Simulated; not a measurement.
Task: The mean radii <r> (bohr) of the occupied orbitals of an atom or ion are listed with their occupations. Method: non-relativistic Kohn-Sham, PBE, spin-polarised, spherical densities, point nucleus; computed with a radial shooting solver on a logarithmic mesh with Libxc functionals.

| orbital | occ. | <r> |
|---|---|---|
| 1s up | 1 | 0.01739 |
| 1s down | 1 | 0.01739 |
| 2s up | 1 | 0.07228 |
| 2s down | 1 | 0.07226 |
| 2p up | 3 | 0.06098 |
| 2p down | 3 | 0.06096 |
| 3s up | 1 | 0.1709 |
| 3s down | 1 | 0.1710 |
| 3p up | 3 | 0.1610 |
| 3p down | 3 | 0.1611 |
| 3d up | 1 | 0.1382 |

Name the element and its charge. Open shells, if any, are filled with parallel spins first.

Result: Z = 87, francium, charge +68: Fr68+ in [Ar] 3d1. The 1s radius gives Z: for a bare nucleus <r> = 1.5/Z, 0.01724 bohr for Z = 87, and screening makes it slightly larger (0.01739 here). The occupations add up to 19, and the charge is Z minus that.

Time and hardware: the calculation behind this took 0.1 s (wall time) on one thread (processor not recorded).
